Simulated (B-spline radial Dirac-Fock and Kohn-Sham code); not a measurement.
## Electron momentum distribution of Rn³⁸⁺: Compton profiles

System: radon as Rn³⁸⁺ in the configuration [Kr] 4d10 4f2.

Model: the impulse approximation on Dirac-Fock orbitals of the configuration average with a finite nucleus. Program: a radial atomic solver. pz is in atomic units of momentum; subshell profiles are per electron, for a selection of subshells; open shells are spread over both j values by their weights.

```tsv
pz	J total	J 2p1/2	J 3p1/2	J 4p3/2	J 4f7/2
0	2.183	0.0142	0.0373	0.0794	0.0448
0.5	2.178	0.0142	0.0373	0.0794	0.0448
0.6	2.176	0.0142	0.0373	0.0794	0.0448
0.8	2.170	0.0142	0.0373	0.0793	0.0448
1	2.162	0.0142	0.0373	0.0792	0.0448
1.2	2.153	0.0142	0.0373	0.0791	0.0448
1.4	2.141	0.0142	0.0373	0.0788	0.0448
1.6	2.128	0.0142	0.0373	0.0784	0.0448
1.8	2.114	0.0142	0.0373	0.0779	0.0448
2	2.097	0.0142	0.0373	0.0772	0.0448
2.5	2.047	0.0142	0.0372	0.0745	0.0448
3	1.985	0.0142	0.0371	0.0704	0.0448
4	1.828	0.0142	0.0366	0.0582	0.0445
5	1.635	0.0142	0.0356	0.0429	0.0437
7	1.225	0.0142	0.0322	0.0175	0.0386
10	0.7762	0.0139	0.0238	0.00706	0.0245
15	0.4375	0.0131	0.00965	0.00509	0.00714
20	0.2666	0.0116	0.00303	0.00148	0.00174
30	0.1088	0.00762	0.00140	0.000474	0.000117
40	0.05155	0.00436	0.00116	0.000356	1.13e-05
60	0.01666	0.00126	0.000397	8.58e-05	< 1e-6
100	0.003739	0.000146	4.38e-05	5.39e-06	< 1e-6
```

J(0) = 2.183. The 4d5/2 subshell gives the largest part, 16 %.

Mean momentum ⟨p⟩ by subshell (a.u.): 1s1/2 98.3, 2s1/2 35.0, 2p1/2 45.7, 2p3/2 38.2, 3s1/2 17.7, 3p1/2 21.0, 3p3/2 18.8, 3d3/2 22.6, 3d5/2 21.8, 4s1/2 10.1, 4p1/2 11.4, 4p3/2 10.6, 4d3/2 11.9, 4d5/2 11.6, 4f5/2 12.9, 4f7/2 12.8.

Values without a named source are computed, but for edge energies of neutral atoms, which are taken from tables.
